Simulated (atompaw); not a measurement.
**U: PAW (atompaw) pseudisation with PBE, scalar-relativistic reference atom.**

- Element: U
- Generator: atompaw 4.2.0.5
- Type: PAW
- Functional: PBE
- Relativity: scalar-relativistic
- Frozen core: [Xe] 4f14 5d10
- Valence charge: 14
- Reference configuration: 5f3 6s2 6p6 6d2 7s1 7p0
- Partial waves: 6s (bound): rc 2.65 bohr; 7s (bound): rc 3.00 bohr; 6p (bound): rc 2.35 bohr; 7p (bound, empty): rc 3.00 bohr; 6d (bound): rc 2.65 bohr; 6d channel at 0.4 Ry: rc 2.65 bohr; 5f (bound): rc 2.05 bohr; 5f channel at 0.6 Ry: rc 3.00 bohr
- Local potential: bessel scheme, radius 2.00 bohr
- Core correction: smooth core density matched at 1.85 bohr
- Augmentation charge: sinc compensation charge, radius 2.15 bohr; PAW radius 3.00 bohr; waves and projectors: custom polynom vanderbiltortho

All-electron outer shells of the reference configuration (PBE, scalar-relativistic, ld1.x):

```tsv
shell	level (eV)	outermost node (bohr)	outermost maximum (bohr)
5p	-206.43	0.41	0.71
5d	-98.17	0.43	0.80
6s	-47.00	0.78	1.35
6p	-22.46	0.89	1.61
7s	-3.91	1.75	3.50
5f	-2.55	0.44	1.05
6d	-1.87	1.07	2.44
7p	-1.03	2.23	5.16
```

(1) Estimate the cutoffs (Ry, on a coarse ladder) from which the occupation-weighted sum of valence levels, in a spherical-Bessel basis at the reference potential, stays within 10 and 1 mRy of its value at 400 Ry.

(2) Does the potential have ghost states?

(3) Is the overlap operator S = 1 + Σ q|β⟩⟨β| positive definite (Bessel basis up to 400 Ry)?

(4) Which valence shell sets the plane-wave cutoff?

Answers

(1) 30 Ry and 50 Ry.

(2) No extra level below or beside the all-electron valence levels (s, p, d, f tested).

(3) Yes: its lowest eigenvalue is 0.52 (f channel).

(4) 5f: its level needs 45 Ry to come within 1 mRy, against 12 Ry for 6p.

Timing: the atompaw run behind this took 30 s of wall time on one thread (processor not recorded).
